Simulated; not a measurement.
Numerical settings for the thorium ion Th+, [Rn] 6d1 7s2. Calculated with a radial shooting solver on a logarithmic mesh with Libxc functionals: non-relativistic Kohn-Sham, LDA (Slater exchange, Perdew-Wang correlation), spin-unpolarised, spherical densities, point nucleus; relativity is left out, which matters for an element this heavy. The defaults (mesh step 0.008 in ln r, mesh end at 40 bohr or more with all orbitals vanishing there, Anderson mixing 0.5 over 9 steps, residual threshold near 1e-9 with the energy settled to 1e-9 hartree or 1e-11 of itself, here a cap of 69 iterations) give E = -24353.501 hartree and 7s at -9.145 eV in 14 iterations. Run on one thread of a shared host, so times are rough (Arm Neoverse V2): 0.13 s of CPU time, 0.13 s wall, 14 iterations on 2686 mesh points. Changes against that run (0 stands for a change within the tolerance of the run):

setting,iterations,converged,E (mhartree),e(7s) (meV),CPU (s)
mesh step in ln r 0.02,14,yes,+0.00205,0,0.06
mesh step in ln r 0.003,14,yes,0,0,0.33
mesh step in ln r 0.12,4,no,diverged,-,0.01
mesh end (bohr) 5,14,yes,+391,+6.84e+03,0.12
mesh end (bohr) 3,13,level above zero,+6.17e+03,+6.76e+04,0.1
residual threshold 0.001,8,yes,0,+0.931,0.09
residual threshold 1e-13,24,yes,0,0,0.18
mixing 2.5,14,yes,0,0,0.13
"linear mixing, mixing 1",69,no,+0.184,-24.7,0.68
"linear mixing, mixing 0.2",69,no,0,0,0.46
mixing history 2,16,yes,0,0,0.14
iteration cap 8,8,no,0,-0.215,0.08

Settled on a wrong energy, with an occupied level pushed above zero by the early mesh end: mesh end (bohr) 3 (+6.17 hartree). Apart from these: settings that end as converged yet miss the energy by more than 1 mhartree: mesh end (bohr) 5 (+0.391 hartree). A mesh that ends early acts as a hard wall.
